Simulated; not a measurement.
Question: The table gives one normalised radial function P(r) = r R(r) of Og in [Rn] 5f14 6d10 7s2 7p6 (r in bohr). Method: scalar-relativistic Kohn-Sham, PBEsol, spin-unpolarised, spherical densities, finite nucleus; Fermi nuclear charge, rms radius 6.14 fm (estimated from 0.836 A^(1/3) + 0.57 fm); computed with a radial shooting solver on a logarithmic mesh with Libxc functionals.

| r | P |
|---|---|
| 0.0005825 | 0.1572 |
| 0.0008021 | 0.1798 |
| 0.001096 | 0.2011 |
| 0.001509 | 0.2196 |
| 0.002062 | 0.2306 |
| 0.002839 | 0.2288 |
| 0.003879 | 0.2067 |
| 0.005299 | 0.1561 |
| 0.007298 | 0.0675 |
| 0.00997 | -0.0537 |
| 0.01373 | -0.1943 |
| 0.01876 | -0.2992 |
| 0.02583 | -0.2951 |
| 0.03529 | -0.1160 |
| 0.04821 | 0.2009 |
| 0.06639 | 0.4339 |
| 0.0907 | 0.2514 |
| 0.1249 | -0.3258 |
| 0.1706 | -0.5774 |
| 0.235 | 0.0819 |
| 0.321 | 0.8081 |
| 0.4386 | 0.2873 |
| 0.604 | -1.0036 |
| 0.8251 | -1.3602 |
| 1.136 | -0.7453 |
| 1.552 | -0.2013 |
| 2.138 | -0.0236 |
| 2.921 | -0.0011 |
| 3.99 | 0.0000 |
| 5.495 | 0.0000 |
| 7.507 | 0.0000 |

Which n and l does it have? It may be an empty orbital.

Answer: n = 6, l = 0: the number of nodes gives n - l - 1 = 5, the rise at small r (about r^(l+1), flatter next to the nucleus through relativity) gives l, and the extent must fit the shell. The curve is that of 6s. 6s: eigenvalue -221.85 eV, 5 radial nodes at r = 0.00876, 0.0399, 0.105, 0.229, 0.471 bohr, <r> = 0.802 bohr, 90 % of the charge inside 1.12 bohr.

Timing: the calculation behind this took 0.18 s of wall time on one thread (processor not recorded).
